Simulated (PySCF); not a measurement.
**Working out the ionisation energy of Po**

Po [Xe] 4f14 5d10 6s2 6p4 (3P) → Po⁺ [Xe] 4f14 5d10 6s2 6p3 (4S). All numbers are calculated (PySCF 2.14, scalar relativity by spin-free X2C-1e, in x2c-TZVPPall with one added diffuse shell each of s, p, d, f type (12s8p7d4f, 99 functions)). Frozen: [Kr] 4d10 4f14. Energies in hartree (1 hartree = 27.21139 eV):

```
            part     Po (lower)    Po⁺ (upper)
             UHF  -22191.530175  -22191.262027
CCSD correlation      -0.523186      -0.494310
             (T)      -0.010523      -0.008691
```

Question: What does Hartree-Fock give?

Answer: (-22191.262027) − (-22191.530175) = 0.268148 hartree = 7.297 eV.

Question: What do CCSD and CCSD(T) give?

Answer: The CCSD correlation energies differ by 0.028876 hartree = 0.786 eV and the triples by 0.001832 hartree = 0.050 eV, so CCSD gives 8.083 eV and CCSD(T) 8.133 eV.

Reference: 8.418 eV (measured; NIST Atomic Spectra Database, ionization energies), between the lowest levels; spin-orbit coupling is absent from the calculation.

What remains against the reference includes basis incompleteness, the frozen core and higher excitations.
